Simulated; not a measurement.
CH6AlFSSi can be A, `[F][AlH][CH2][SiH2]S`, or B, `F[CH]([SiH3])[AlH][SH]`.

Computed with an electronic-structure code on PBE0-D4/def2-TZVP structures; ΔE is electronic, products minus reactants. CCSD(T)/CBS adds triple-zeta CCSD(T) − MP2 to the extrapolated MP2 energy (def2 sets, frozen cores). DFT in def2-TZVPP. B3LYP here is the variant with VWN-RPA as its local correlation; programs differ in this. Each species was taken in one conformer, which may not be the lowest. Close contacts that the SMILES don't draw, and that count in the energies: S···Al 2.56 Å in `[F][AlH][CH2][SiH2]S`.

A:

Z-matrix (Å, degrees):
```
Al
C 1 1.992
Si 1 2.872 2 39.3
F 1 1.667 2 113.6 3 -104.4
S 1 2.560 2 86.9 3 -6.8
H 1 1.581 2 122.2 3 101.2
H 2 1.093 1 110.0 3 116.7
H 2 1.092 1 114.9 3 -119.3
H 3 1.483 1 115.3 2 100.5
H 3 1.484 1 133.6 2 -88.7
H 5 1.346 1 88.1 2 -89.9
```

B:

Z-matrix (Å, degrees):
```
C
Si 1 1.888
Al 1 1.981 2 114.4
F 1 1.414 2 109.2 3 123.1
H 1 1.100 2 107.3 3 -121.0
H 2 1.489 1 107.0 3 61.1
H 2 1.487 1 110.1 3 -57.1
H 2 1.486 1 111.7 3 -178.6
S 3 2.172 1 116.5 2 117.8
H 3 1.579 1 122.7 2 -61.3
H 9 1.347 3 91.2 1 1.2
```

(1) Which isomer does CCSD(T)/CBS put lower? Give the gap. (An estimate is asked.)

(2) Give E(B) − E(A) in kcal/mol with PBE0-D4, PBE-D4, B3LYP-D4, B2PLYP, HF/def2-TZVPP, CCSD/def2-TZVPP, r2SCAN-D4. (Estimate.)

Largest T1 diagnostic: 0.012.

## Answers

(1) Computed: A, by 72.6 kcal/mol.

(2) Computed: PBE0-D4 71.0, PBE-D4 68.7, B3LYP-D4 68.5, B2PLYP 70.1, HF/def2-TZVPP 66.9, CCSD/def2-TZVPP 71.0, r2SCAN-D4 71.9. None reverses the order clearly.

The D4 term adds +1.6 kcal/mol with B3LYP and +0.8 kcal/mol with PBE0; it sums over pairs of atoms, weighted by their polarisabilities, and B3LYP, whose exchange is more repulsive, gets the larger term. From PBE to PBE0 (25 % exact exchange), in def2-TZVPP and without D4, E(B) − E(A) moves by +2.5 kcal/mol.

Wall times of runs on species here (11 atoms): PBE-D4/def2-TZVPP single point (2 runs), 2.3 to 2.4 s each; PBE0-D4/def2-TZVPP single point (2 runs), 2.9 to 3.1 s each; r2SCAN-D4/def2-TZVPP single point (2 runs), 3.6 to 4.6 s each; B3LYP-D4/def2-TZVPP single point (2 runs), 4.7 s each; PBE0-D4/def2-TZVP relaxation (2 runs), 31 to 37 s each; CCSD(T)/def2-TZVPP single point (2 runs), 96 s to 2.4 min each. They ran on 4 threads of Arm Neoverse V2 or Intel Xeon Platinum 8488C. The hosts were shared, so the times are rough. The program was a development build.
